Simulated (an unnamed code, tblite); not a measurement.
Cost and result up the ladder for [Cu(CN)4]- (CuC₄N₄⁻) (9 atoms). Charge -1, multiplicity 1. Geometry: r2SCAN-D4/def2-SVPD.

```xyz
9

Cu    0.0002    0.0000   -0.0001
C    -0.2402    0.1173   -1.8605
N    -0.3908    0.1898   -3.0154
C    -1.7204    0.7077    0.2667
N    -2.7881    1.1478    0.4341
C     0.2397   -0.1187    1.8603
N     0.3877   -0.1940    3.0153
C     1.7215   -0.7064   -0.2668
N     2.7905   -1.1435   -0.4335
```

The unnamed code on 4 threads of Intel Xeon 6975P-C on a shared host; xTB runs through tblite. Times are rough, summed over both states, and most runs start from the orbitals of an earlier one. PBE0-D4/def2-TZVPD serves as the yardstick here, not as an exact answer. The other state is a triplet at its own geometry.

The xTB rows come from tblite. HSE06 is defined as in plane-wave codes, on full-range PBE exchange. At PBE0-D4/def2-TZVPD a singlet of charge -1 lies 2.08 eV below the triplet, each at its own geometry.

Run but left out: HF/STO-3G (singlet: restricted singlet, unstable in another Hartree–Fock run and untested here).

xTB has no spin-polarisation term.

| level | functions | triplet − singlet (eV) | difference from PBE0-D4/def2-TZVPD (eV) |
| --- | --- | --- | --- |
| PBE-D4/def2-TZVPD | 344 | 1.96 | -0.12 |
| GFN1-xTB | 41 | 1.69 | -0.40 |
| BLYP-D4/def2-TZVPD | 344 | 1.85 | -0.23 |
| GFN2-xTB | 41 | 2.44 | 0.36 |
| r2SCAN-D4/def2-TZVPD | 344 | 1.89 | -0.19 |
| HSE06-D4/def2-TZVPD | 344 | 2.07 | -0.01 |
| PBE0-D4/def2-TZVPD (with forces) | 344 | 2.08 | 0.00 |

Estimate how long each takes.

PBE-D4/def2-TZVPD 8.6 s; BLYP-D4/def2-TZVPD 9.8 s; r2SCAN-D4/def2-TZVPD 16 s; HSE06-D4/def2-TZVPD 20 s; PBE0-D4/def2-TZVPD (with forces) 26 s. On shared hardware such times vary by a factor of up to 3.
